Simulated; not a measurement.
Results of a calculation; reference values are marked as such.
All-electron atom: Lu III in [Kr] 4d10 4f14 5s2 5p4 6s1 6p2 (not the ground configuration).

Code: a radial shooting solver on a logarithmic mesh with Libxc functionals. Model: scalar-relativistic Kohn-Sham, PW91, spin-polarised, spherical densities, point nucleus; open shells are filled with parallel spins first (spin-orbit coupling, left out, can overturn this in heavy ions).

Energy parts (eV):
total: -396232.10
kinetic: 433025.25
electron-nucleus: -974339.77
Hartree: 153263.86
exchange-correlation: -8181.44

Orbitals (lengths in bohr, moments of r in powers of bohr; r(max) is where P^2 peaks):
orbital,occ.,eigenvalue (eV),r(max),<1/r>,<r^2>
1s up,1,-63285.29,0.01213,82.24,0.0005119
1s down,1,-63285.07,0.01213,82.24,0.0005119
2s up,1,-10799.44,0.06929,19.19,0.007917
2s down,1,-10799.32,0.06929,19.19,0.007917
2p up,3,-9504.278,0.05659,17.56,0.006493
2p down,3,-9504.096,0.05659,17.56,0.006493
3s up,1,-2471.579,0.1957,7.093,0.05166
3s down,1,-2471.474,0.1957,7.093,0.05166
3p up,3,-2082.983,0.1931,6.589,0.05224
3p down,3,-2082.856,0.1931,6.589,0.05224
3d up,5,-1616.669,0.1574,6.238,0.04342
3d down,5,-1616.535,0.1574,6.237,0.04342
4s up,1,-517.5425,0.4461,2.999,0.2582
4s down,1,-517.3153,0.4462,2.999,0.2581
4p up,3,-390.1428,0.4672,2.732,0.2940
4p down,3,-389.8927,0.4672,2.733,0.2937
4d up,5,-224.0314,0.4810,2.417,0.3491
4d down,5,-223.6898,0.4810,2.419,0.3479
4f up,7,-41.6605,0.4693,1.845,0.6384
4f down,7,-40.8622,0.4685,1.862,0.6183
5s up,1,-92.9714,1.037,1.157,1.474
5s down,1,-90.7007,1.033,1.162,1.467
5p up,3,-62.1174,1.173,0.9835,1.986
5p down,1,-59.6827,1.170,0.9857,1.984
6s up,1,-23.5820,2.543,0.4626,8.420
6s down,0,-21.0624,2.523,0.4751,8.003
6p up,2,-16.7996,3.013,0.3880,11.93

The highest occupied level is 6p up at -16.800 eV. The configuration is held as typed, so some empty levels lie below it. Summed over all electrons, <r^2> = 58.63 bohr^2, which gives a Langevin (diamagnetic) susceptibility term of -46.4 x 10^-6 cm^3/mol. The density falls to 0.001 e/bohr^3 at r = 4.73 bohr. Spin moment in Bohr magnetons: 5.

Run time: the run behind this took 0.3 s of wall time on one thread (processor not recorded).
